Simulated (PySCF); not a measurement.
Isomers of C8H18N2, one conformer each; single-point electronic energies without zero-point terms and without any empirical dispersion term.

All values: PBE0/pcSseg-1 (PySCF, non-relativistic), each on one gas-phase PBE0-D3(BJ)/def2-SVP geometry that isn't relaxed in the solvent. The solvent is an IEF-PCM continuum (cavity from Bondi-type radii × 1.2). The model holds no explicit solvent molecules, cavitation or dispersion.

```csv
isomer,"relative energy, gas (kcal/mol)",dipole (D)
`CN(C)/N=C(\C)C(C)(C)C`,0.0,1.32
`C=NN(CCC)C(C)(C)C`,1.6,1.86
`CNN(CC(C)C)C1CC1`,15.7,1.37
`CC[C@H](C)N(NC)C1CC1`,15.8,1.24
`CNN(C1CC1)C(C)(C)C`,17.3,1.07
```

**Question.** How do the relative energies look in dimethylsulfoxide (ε = 46.83)?

**Answer.** 
```tsv
isomer	relative energy, solvent (kcal/mol)	E(solvent) − E(gas) (kcal/mol)	dipole in solvent (D)
`CN(C)/N=C(\C)C(C)(C)C`	0.0	-4.4	2.13
`C=NN(CCC)C(C)(C)C`	2.1	-3.9	2.77
`CNN(CC(C)C)C1CC1`	16.6	-3.5	1.85
`CC[C@H](C)N(NC)C1CC1`	17.0	-3.3	1.74
`CNN(C1CC1)C(C)(C)C`	18.2	-3.5	1.56
```

The order is unchanged. Conformers: `[CH3:1]/[C:2](=[N:3]\[N:4]([CH3:5])[CH3:6])[C:7]([CH3:8])([CH3:9])[CH3:10]` with C2–N3–N4–C5 -77°; `[CH2:1]=[N:2][N:3]([CH2:4][CH2:5][CH3:6])[C:7]([CH3:8])([CH3:9])[CH3:10]` with C1–N2–N3–C4 10°, N2–N3–C4–C5 -88°, N3–C4–C5–C6 176°; `[CH3:1][NH:2][N:3]([CH2:4][CH:5]([CH3:6])[CH3:7])[CH:8]1[CH2:9][CH2:10]1` with C1–N2–N3–C4 -148°, N2–N3–C4–C5 67°, N3–C4–C5–C6 -173°, N2–N3–C8–C9 -87°; `[CH3:1][CH2:2][C@H:3]([CH3:4])[N:5]([NH:6][CH3:7])[CH:8]1[CH2:9][CH2:10]1` with C1–C2–C3–C4 -171°, C2–C3–N5–N6 69°, C3–N5–N6–C7 -141°, C3–N5–C8–C9 142°; `[CH3:1][NH:2][N:3]([CH:4]1[CH2:5][CH2:6]1)[C:7]([CH3:8])([CH3:9])[CH3:10]` with C1–N2–N3–C4 -97°, N2–N3–C4–C5 75°. `CN(C)/N=C(\C)C(C)(C)C` gains most from the continuum, while `C=NN(CCC)C(C)(C)C` has the largest gas-phase dipole. The gains span 1.1 kcal/mol, the gas-phase energies 17.3 kcal/mol.

Run times: 10 timed runs behind this (PBE0/pcSseg-1 NMR shielding; inputs of 28 atoms) needed 57 s to 2 min of wall time each (median 69 s), on one thread of various AMD EPYC and Arm Neoverse processors. The hosts were shared, so the times are rough.
